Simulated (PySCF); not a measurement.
PySCF input file for GaH₂, SMILES [GaH2], multiplicity 2, B3LYP/def2-TZVPD. Geometry: B3LYP-D3(BJ)/def2-TZVPD. The spin state was assumed, not searched. The isomer is the one that the SMILES or the coordinates give; other isomers of the formula were not compared.

```python
import numpy as np
from pyscf import gto, scf, dft, lo
from pyscf.data import radii
from pyscf.prop.polarizability import uks as pol

mol = gto.M(
    atom='''
    Ga    0.00000000    0.00000000    0.04853614
    H     0.00000000   -1.38630332   -0.75231022
    H     0.00000000    1.38630331   -0.75231022
    ''',
    basis='def2-TZVPD',
    charge=0,
    spin=1,
    max_memory=1600,
    verbose=4,
)
mf = dft.UKS(mol, xc='b3lyp').density_fit(auxbasis='def2-universal-jkfit')
mf.grids.level = 3
mf.conv_tol = 1e-10
mf.max_cycle = 100
mf.kernel()
fine, coarse = mf.grids, dft.Grids(mol).set(level=1).build(with_non0tab=True)
for _ in range(3):  # follow internal instabilities
    mf.grids = coarse
    mo, _, stable, _ = mf.stability(return_status=True, nroots=4)
    mf.grids = fine
    if stable:
        break
    mf.kernel(mf.make_rdm1(mo, mf.mo_occ))
mf.analyze()

# [left out here: the lines that compute and print the populations, bond orders and multipoles]
```

It prints:

```
PySCF version 2.14.0

[INPUT] verbose = 4
[INPUT] num. atoms = 3
[INPUT] num. electrons = 33
[INPUT] charge = 0
[INPUT] spin (= nelec alpha-beta = 2S) = 1
[INPUT] symmetry False subgroup None
[INPUT] Mole.unit = angstrom
[INPUT] Symbol           X                Y                Z      unit          X                Y                Z       unit  Magmom
[INPUT]  1 Ga     0.000000000000   0.000000000000   0.048536140000 AA    0.000000000000   0.000000000000   0.091720011744 Bohr   0.0
[INPUT]  2 H      0.000000000000  -1.386303320000  -0.752310220000 AA    0.000000000000  -2.619733600375  -1.421660276511 Bohr   0.0
[INPUT]  3 H      0.000000000000   1.386303310000  -0.752310220000 AA    0.000000000000   2.619733581478  -1.421660276511 Bohr   0.0

nuclear repulsion = 20.6837049023737
number of shells = 28
number of NR pGTOs = 128
number of NR cGTOs = 72
basis = def2-TZVPD
ecp = {}


[settings echo left out]
init E= -1925.42519343807
  alpha nocc = 17  HOMO = -0.145954103983242  LUMO = -0.0799561813737402
  beta  nocc = 16  HOMO = -0.310727076110852  LUMO = -0.145954103983249

WARN: HOMO -0.145954103983242 >= LUMO -0.145954103983249

cycle= 1 E= -1925.99818377951  delta_E= -0.573  |g|= 0.52  |ddm|= 0.926
  alpha nocc = 17  HOMO = -0.218243383560337  LUMO = -0.0926193365875472
  beta  nocc = 16  HOMO = -0.302038392281471  LUMO = -0.131513602876017
  HOMO = -0.21824338356  LUMO = -0.131513602876  gap/eV = 2.36004
cycle= 2 E= -1925.96670408944  delta_E= 0.0315  |g|= 0.704  |ddm|= 0.545
  alpha nocc = 17  HOMO = -0.197786482754006  LUMO = -0.0728200718942658
  beta  nocc = 16  HOMO = -0.295675594425546  LUMO = -0.108516849875257
  HOMO = -0.197786482754  LUMO = -0.108516849875  gap/eV = 2.42915
cycle= 3 E= -1926.04345634504  delta_E= -0.0768  |g|= 0.0106  |ddm|= 0.312
  alpha nocc = 17  HOMO = -0.197594010803171  LUMO = -0.0715637549106924
  beta  nocc = 16  HOMO = -0.300003823862113  LUMO = -0.105507059374365
[...]
MO #14  energy= -0.830289745378565 | -0.827615191169452 occ= 1 | 1
MO #15  energy= -0.446394719510796 | -0.425862064542011 occ= 1 | 1
MO #16  energy= -0.317304128668427 | -0.298911720572814 occ= 1 | 1
MO #17  energy= -0.198636021252849 | -0.10534906660864  occ= 1 | 0
MO #18  energy= -0.0824314828271282 | -0.0719334008593062 occ= 0 | 0
MO #19  energy= 0.0075700839247661 | 0.0107819468209245 occ= 0 | 0
MO #20  energy= 0.0364854727274757 | 0.0403939400424003 occ= 0 | 0
MO #21  energy= 0.0417478795782609 | 0.052509454724067  occ= 0 | 0
MO #22  energy= 0.0695490243385083 | 0.0687550671254051 occ= 0 | 0
MO #23  energy= 0.0702488340170647 | 0.0763898506966253 occ= 0 | 0
MO #24  energy= 0.0705058523189527 | 0.0767438419667641 occ= 0 | 0
MO #25  energy= 0.0917393044064658 | 0.0925416620386557 occ= 0 | 0
MO #26  energy= 0.112330047393471  | 0.123165600968252  occ= 0 | 0
MO #27  energy= 0.135425786048022  | 0.142002125280249  occ= 0 | 0
MO #28  energy= 0.164658305919485  | 0.17622653523365   occ= 0 | 0
MO #29  energy= 0.22272623957581   | 0.224589856010366  occ= 0 | 0
MO #30  energy= 0.227014284445745  | 0.229788305385363  occ= 0 | 0
MO #31  energy= 0.232500182735839  | 0.237478172080845  occ= 0 | 0
MO #32  energy= 0.235160338092853  | 0.246421708985787  occ= 0 | 0
MO #33  energy= 0.246769814699006  | 0.258775121076709  occ= 0 | 0
MO #34  energy= 0.272015266180117  | 0.28263896662714   occ= 0 | 0
MO #35  energy= 0.293022266336454  | 0.30159706671724   occ= 0 | 0
MO #36  energy= 0.308315623492764  | 0.313594113668942  occ= 0 | 0
MO #37  energy= 0.314487049537789  | 0.324632756150289  occ= 0 | 0
MO #38  energy= 0.331835345112551  | 0.340331015614223  occ= 0 | 0
MO #39  energy= 0.374985616111683  | 0.382654427635059  occ= 0 | 0
MO #40  energy= 0.467482598213281  | 0.482675763625766  occ= 0 | 0
MO #41  energy= 0.483862558977906  | 0.486047060406357  occ= 0 | 0
MO #42  energy= 0.524402857560515  | 0.536535291173272  occ= 0 | 0
MO #43  energy= 0.557842139272002  | 0.570467735119715  occ= 0 | 0
MO #44  energy= 0.869343038740854  | 0.869352290651248  occ= 0 | 0
MO #45  energy= 0.875085395567384  | 0.892871204410553  occ= 0 | 0
MO #46  energy= 0.889022670462353  | 0.902034576642051  occ= 0 | 0
MO #47  energy= 0.912430821381491  | 0.929815049699263  occ= 0 | 0
MO #48  energy= 0.912526423269004  | 0.935230550813376  occ= 0 | 0
MO #49  energy= 0.921402508595566  | 0.937339174225538  occ= 0 | 0
MO #50  energy= 0.957182871619734  | 0.977094693210825  occ= 0 | 0
MO #51  energy= 0.970060628331388  | 0.977412593045989  occ= 0 | 0
MO #52  energy= 0.973590934477377  | 1.00430245327467   occ= 0 | 0
MO #53  energy= 0.980620847285811  | 1.00565515055271   occ= 0 | 0
MO #54  energy= 1.05789050843356   | 1.06894677278734   occ= 0 | 0
MO #55  energy= 1.18440920584659   | 1.20308770247467   occ= 0 | 0
MO #56  energy= 1.71373379520487   | 1.7322841964302    occ= 0 | 0
MO #57  energy= 1.79967061515597   | 1.81725820006429   occ= 0 | 0
MO #58  energy= 1.8413702162021    | 1.85730597188357   occ= 0 | 0
MO #59  energy= 1.96171900540706   | 1.98278782524437   occ= 0 | 0
MO #60  energy= 2.24456581186945   | 2.25551489861782   occ= 0 | 0
MO #61  energy= 2.25306594174974   | 2.27186879430054   occ= 0 | 0
MO #62  energy= 2.32676569600724   | 2.33993090879356   occ= 0 | 0
MO #63  energy= 2.33463864024155   | 2.3472495519834    occ= 0 | 0
MO #64  energy= 2.35366275934223   | 2.35730794512287   occ= 0 | 0
MO #65  energy= 2.36363357130572   | 2.37785019862724   occ= 0 | 0
MO #66  energy= 2.36464765518428   | 2.37956091578099   occ= 0 | 0
MO #67  energy= 2.71828839812214   | 2.73702040803438   occ= 0 | 0
MO #68  energy= 2.8743270073049    | 2.89320277256273   occ= 0 | 0
MO #69  energy= 3.14635325938817   | 3.15069815770302   occ= 0 | 0
MO #70  energy= 3.39981171866154   | 3.41453719453514   occ= 0 | 0
MO #71  energy= 3.67052268859606   | 3.67452766833253   occ= 0 | 0
MO #72  energy= 4.71589637843413   | 4.72047796752138   occ= 0 | 0

To work with the spin densities directly, `use mulliken_meta_spin()` only printing them here.

 ** Mulliken spin pop alpha/beta on meta-lowdin orthogonal AOs **
 ** Mulliken Spin Density (per AO)  **
spin_pop of  0 Ga 1s        0.00000
spin_pop of  0 Ga 2s        0.00001
spin_pop of  0 Ga 3s        0.00067
spin_pop of  0 Ga 4s        0.20694
spin_pop of  0 Ga 5s        0.00145
spin_pop of  0 Ga 6s        0.00002
spin_pop of  0 Ga 7s        0.00006
spin_pop of  0 Ga 2px      -0.00000
spin_pop of  0 Ga 2py       0.00000
spin_pop of  0 Ga 2pz       0.00000
spin_pop of  0 Ga 3px      -0.00000
spin_pop of  0 Ga 3py      -0.00001
spin_pop of  0 Ga 3pz       0.00003
spin_pop of  0 Ga 4px      -0.00001
spin_pop of  0 Ga 4py      -0.02337
spin_pop of  0 Ga 4pz       0.61840
spin_pop of  0 Ga 5px      -0.00000
spin_pop of  0 Ga 5py       0.00047
spin_pop of  0 Ga 5pz      -0.00050
spin_pop of  0 Ga 6px      -0.00000
spin_pop of  0 Ga 6py       0.00001
spin_pop of  0 Ga 6pz      -0.00002
spin_pop of  0 Ga 3dxy     -0.00004
spin_pop of  0 Ga 3dyz     -0.00035
spin_pop of  0 Ga 3dz^2    -0.00017
spin_pop of  0 Ga 3dxz     -0.00015
spin_pop of  0 Ga 3dx2-y2    0.00032
spin_pop of  0 Ga 4dxy      0.00003
spin_pop of  0 Ga 4dyz     -0.00025
spin_pop of  0 Ga 4dz^2     0.00014
spin_pop of  0 Ga 4dxz      0.00010
spin_pop of  0 Ga 4dx2-y2    0.00075
spin_pop of  0 Ga 5dxy      0.00001
spin_pop of  0 Ga 5dyz     -0.00019
spin_pop of  0 Ga 5dz^2     0.00024
spin_pop of  0 Ga 5dxz      0.00004
spin_pop of  0 Ga 5dx2-y2    0.00112
spin_pop of  0 Ga 6dxy      0.00000
spin_pop of  0 Ga 6dyz      0.00002
spin_pop of  0 Ga 6dz^2     0.00001
spin_pop of  0 Ga 6dxz      0.00001
spin_pop of  0 Ga 6dx2-y2    0.00010
spin_pop of  0 Ga 7dxy      0.00000
spin_pop of  0 Ga 7dyz     -0.00000
spin_pop of  0 Ga 7dz^2     0.00002
spin_pop of  0 Ga 7dxz      0.00000
spin_pop of  0 Ga 7dx2-y2    0.00035
spin_pop of  0 Ga 4f-3     -0.00000
spin_pop of  0 Ga 4f-2     -0.00001
spin_pop of  0 Ga 4f-1     -0.00004
spin_pop of  0 Ga 4f+0     -0.00000
spin_pop of  0 Ga 4f+1     -0.00000
spin_pop of  0 Ga 4f+2      0.00011
spin_pop of  0 Ga 4f+3      0.00000
spin_pop of  1 H 1s        0.09615
spin_pop of  1 H 2s        0.00016
spin_pop of  1 H 3s        0.00036
spin_pop of  1 H 2px       0.00001
spin_pop of  1 H 2py       0.00014
spin_pop of  1 H 2pz      -0.00024
spin_pop of  1 H 3px       0.00000
spin_pop of  1 H 3py       0.00027
spin_pop of  1 H 3pz       0.00001
spin_pop of  2 H 1s        0.09615
spin_pop of  2 H 2s        0.00016
spin_pop of  2 H 3s        0.00036
spin_pop of  2 H 2px       0.00001
spin_pop of  2 H 2py       0.00014
spin_pop of  2 H 2pz      -0.00024
spin_pop of  2 H 3px       0.00000
spin_pop of  2 H 3py       0.00027
spin_pop of  2 H 3pz       0.00001
 ** Mulliken Spin Density (per atom)  **
spin density of  0 Ga =      0.80631
spin density of  1 H =      0.09684
spin density of  2 H =      0.09684
 ** Mulliken pop alpha/beta on meta-lowdin orthogonal AOs **
 ** Mulliken pop       alpha | beta **
pop of  0 Ga 1s        0.99999 | 0.99999
pop of  0 Ga 2s        0.99982 | 0.99981
pop of  0 Ga 3s        0.99924 | 0.99857
pop of  0 Ga 4s        0.79872 | 0.59178
pop of  0 Ga 5s        0.00382 | 0.00236
pop of  0 Ga 6s        0.00029 | 0.00027
pop of  0 Ga 7s        0.00026 | 0.00020
pop of  0 Ga 2px       0.99998 | 0.99998
pop of  0 Ga 2py       0.99998 | 0.99998
pop of  0 Ga 2pz       0.99998 | 0.99998
pop of  0 Ga 3px       0.99991 | 0.99992
pop of  0 Ga 3py       0.99994 | 0.99994
pop of  0 Ga 3pz       0.99995 | 0.99992
pop of  0 Ga 4px       0.00006 | 0.00007
pop of  0 Ga 4py       0.38082 | 0.40420
pop of  0 Ga 4pz       0.64231 | 0.02391
pop of  0 Ga 5px       0.00003 | 0.00003
pop of  0 Ga 5py       0.00511 | 0.00463
pop of  0 Ga 5pz       0.00059 | 0.00109
pop of  0 Ga 6px       0.00002 | 0.00002
pop of  0 Ga 6py       0.00007 | 0.00006
pop of  0 Ga 6pz       0.00005 | 0.00007
pop of  0 Ga 3dxy      0.99959 | 0.99963
pop of  0 Ga 3dyz      0.99892 | 0.99927
pop of  0 Ga 3dz^2     0.99952 | 0.99969
pop of  0 Ga 3dxz      0.99959 | 0.99974
pop of  0 Ga 3dx2-y2    0.99902 | 0.99870
pop of  0 Ga 4dxy      0.00021 | 0.00017
pop of  0 Ga 4dyz      0.00113 | 0.00139
pop of  0 Ga 4dz^2     0.00039 | 0.00025
pop of  0 Ga 4dxz      0.00023 | 0.00013
pop of  0 Ga 4dx2-y2    0.00120 | 0.00045
pop of  0 Ga 5dxy      0.00012 | 0.00011
pop of  0 Ga 5dyz      0.00053 | 0.00073
pop of  0 Ga 5dz^2     0.00039 | 0.00016
pop of  0 Ga 5dxz      0.00013 | 0.00008
pop of  0 Ga 5dx2-y2    0.00130 | 0.00018
pop of  0 Ga 6dxy      0.00001 | 0.00001
pop of  0 Ga 6dyz      0.00006 | 0.00005
pop of  0 Ga 6dz^2     0.00002 | 0.00001
pop of  0 Ga 6dxz      0.00001 | 0.00000
pop of  0 Ga 6dx2-y2    0.00018 | 0.00008
pop of  0 Ga 7dxy      0.00002 | 0.00002
pop of  0 Ga 7dyz      0.00006 | 0.00007
pop of  0 Ga 7dz^2     0.00004 | 0.00002
pop of  0 Ga 7dxz      0.00002 | 0.00001
pop of  0 Ga 7dx2-y2    0.00039 | 0.00004
pop of  0 Ga 4f-3      0.00001 | 0.00001
pop of  0 Ga 4f-2      0.00000 | 0.00001
pop of  0 Ga 4f-1      0.00001 | 0.00005
pop of  0 Ga 4f+0      0.00009 | 0.00010
pop of  0 Ga 4f+1      0.00000 | 0.00000
pop of  0 Ga 4f+2      0.00028 | 0.00018
pop of  0 Ga 4f+3      0.00000 | 0.00000
pop of  1 H 1s        0.57998 | 0.48383
pop of  1 H 2s        0.00085 | 0.00070
pop of  1 H 3s        0.00053 | 0.00017
pop of  1 H 2px       0.00004 | 0.00003
pop of  1 H 2py       0.00080 | 0.00066
pop of  1 H 2pz       0.00010 | 0.00035
pop of  1 H 3px       0.00000 | 0.00000
pop of  1 H 3py       0.00034 | 0.00007
pop of  1 H 3pz       0.00015 | 0.00015
pop of  2 H 1s        0.57998 | 0.48383
pop of  2 H 2s        0.00085 | 0.00070
pop of  2 H 3s        0.00053 | 0.00017
pop of  2 H 2px       0.00004 | 0.00003
pop of  2 H 2py       0.00080 | 0.00066
pop of  2 H 2pz       0.00010 | 0.00035
pop of  2 H 3px       0.00000 | 0.00000
pop of  2 H 3py       0.00034 | 0.00007
pop of  2 H 3pz       0.00015 | 0.00015
In total            17.00000 | 16.00000
 [note: PySCF takes these on meta-Lowdin orbitals]
 ** Mulliken atomic charges   ( Nelec_alpha | Nelec_beta ) **
charge of  0Ga =      0.13747  (    15.83442     15.02811 )
charge of  1H =     -0.06874  (     0.58279      0.48595 )
charge of  2H =     -0.06874  (     0.58279      0.48595 )
Dipole moment(X, Y, Z, Debye): -0.00000,  0.00000,  0.31750
Mulliken charges [ 0.2389 -0.1194 -0.1194] spin [0.7473 0.1263 0.1263]
lowdin charges [ 0.4867 -0.2433 -0.2433] spin [0.7096 0.1452 0.1452]
meta_lowdin charges [ 0.1375 -0.0687 -0.0687] spin [0.8063 0.0968 0.0968]
bond order Ga1-H2: Mayer 0.911, Wiberg (Lowdin) 1.172
bond order Ga1-H3: Mayer 0.911, Wiberg (Lowdin) 1.172
bond order H2-H3: Mayer 0.049, Wiberg (Lowdin) 0.183
dipole / D [-0.      0.      0.3175] traceless quadrupole (Buckingham) / D A [[ 4.8191 -0.      0.    ]
 [-0.     -3.0812 -0.    ]
 [ 0.     -0.     -1.7379]]
ESP charges [ 0.1945 -0.0973 -0.0973]
Isotropic polarizability 40.7200754475
Polarizability anisotropy 9.74800194995
```

Self-consistency was reached.

Cost: very roughly 16 core-seconds.
